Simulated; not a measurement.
Reactions of CH$_{3}$AlClFS, SMILES `C[S][Al]([F])[Cl]`.

Calculated with an electronic-structure code (gas phase, PBE0-D4/def2-TZVP geometries, no zero-point term in ΔE). CBS: MP2 limit from def2 TZ/QZ plus the TZ coupled-cluster correction, frozen cores. This one scheme is used for every species. Double bonds are as drawn, so ΔE can hold a change between cis and trans. For Br, Sc outer-core shells are correlated without core-valence functions, which leaves a few kJ/mol of doubt a bond. Scalar relativity is left out up to krypton. One conformer a species, not always the lowest.

(1) Order these by ΔE at CCSD(T)/CBS, lowest first. (Best estimate.)
A. `C[S][Al]([F])[Cl]` + H–F → `[F][Al]([F])[Cl]` + CH₃SH
B. `C[S][Al]([F])[Cl]` + `CB(S)Br` → `CCB(S)Br` + `[F][Al]([SH])[Cl]`
C. `C[S][Al]([F])[Cl]` + `CC(N)(O)C=S` → `C[S][Al]([CH3])[Cl]` + `NC(O)(F)C=S`
D. `C[S][Al]([F])[Cl]` + `O=C=NP` → `O=C=[N][Al]([F])[Cl]` + `CSP`
E. `C[S][Al]([F])[Cl]` + `[F][Sc]([F])[Cl]` → `C[S][Al]([Cl])[Cl]` + `[F][Sc]([F])[F]`
F. `C[S][Al]([F])[Cl]` + `COCCO` → `COCCOC` + `[F][Al]([SH])[Cl]`
G. `C[S][Al]([F])[Cl]` + `F/C=C/C(F)=C\F` → `C[S][AlH][Cl]` + `F/C=C(/F)C=C(F)F`

Largest T1 diagnostic: 0.017, for `[F][Sc]([F])[F]`.

Answers

(1) A (-67.0 kJ/mol), D (-53.2 kJ/mol), B (-11.6 kJ/mol), E (+13.8 kJ/mol), F (+33.6 kJ/mol), C (+196.1 kJ/mol), G (+254.6 kJ/mol).

Wall times of runs on species here: PBE0-D4/def2-TZVP vibrational analysis (18 runs), 1.2 s to 4.3 min each. They ran on 2 to 8 threads of various AMD EPYC, Arm Neoverse and Intel Xeon processors (where recorded), plus one NVIDIA H100 GPU for 2 of the runs. Some shared hosts and GPUs; development build.
